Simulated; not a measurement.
Exchange energies: the exact (Fock) value of the Kohn-Sham orbitals and density-functional approximations, in hartree. Species: Cs+ [Xe]; Xe [Xe]; Fr+ [Rn]; Be [He] 2s2. Calculated with a radial shooting solver on a logarithmic mesh with Libxc functionals: non-relativistic Kohn-Sham, LDA (Slater exchange, Perdew-Wang correlation), spin-polarised, spherical densities, point nucleus. Every spin shell is full or empty, so the densities are truly spherical. Functionals are evaluated on that one density, not self-consistently.

functional       Cs+        Xe       Fr+        Be
exact       -183.871  -178.945  -394.159  -2.63650
LDA          -175.26   -170.51   -379.58   -2.2903
PBE          -183.08   -178.17   -392.67   -2.6111
revPBE       -183.31   -178.40   -392.98   -2.6449
PW86         -183.42   -178.52   -392.35   -2.6566
AM05         -175.82   -171.05   -380.28   -2.3647
G96          -184.52   -179.56   -395.86   -2.6318
SCAN         -184.13   -179.20   -394.21   -2.6318
TASK         -179.84   -175.00   -387.13   -2.5810

Run times: 4 timed runs behind this took 0.08 to 0.29 s of wall time each, on one thread (processor not recorded).
